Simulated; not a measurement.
V II, 22 electrons, occupied as [Ar] 3d4 (the NIST ground configuration).

Calculated with a radial shooting solver on a logarithmic mesh with Libxc functionals: Dirac Kohn-Sham, PBE, spin-unpolarised, spherical densities, point nucleus; open shells are shared between the two j in proportion to 2j + 1; speed of light set to 171.295 atomic units (1.25 times the physical value, a model run).

Energy parts (Ry):
part                       energy
total                 -1893.56460
kinetic                1905.85594
electron-nucleus      -4497.38949
Hartree                 788.08540
exchange-correlation    -90.11645

Orbitals (lengths in bohr, moments of r in powers of bohr; <r^-3> diverges for s and p1/2; r(90%) holds 90 % of the orbital's charge):
orbital	occ.	eigenvalue (Ry)	<r^4>	r(90%)	<r^-3>	small-component weight
1s1/2	2	-393.4349	0.00009153	0.119	-	4.34e-03
2s1/2	2	-44.24940	0.02241	0.480	-	7.66e-04
2p1/2	2	-37.33457	0.01740	0.449	-	7.53e-04
2p3/2	4	-37.00221	0.01778	0.451	304.0	7.48e-04
3s1/2	2	-5.34641	1.843	1.44	-	1.58e-04
3p1/2	2	-3.48561	2.771	1.59	-	1.36e-04
3p3/2	4	-3.44771	2.833	1.60	34.88	1.34e-04
3d3/2	1.6	-0.66361	30.48	2.78	2.296	6.98e-05
3d5/2	2.4	-0.66086	30.85	2.79	2.274	6.95e-05

The highest occupied level is 3d5/2 at -8.991 eV. The density falls to 0.001 e/bohr^3 at r = 3.68 bohr.

The run behind this took 0.08 s (wall time) on one thread (processor not recorded).
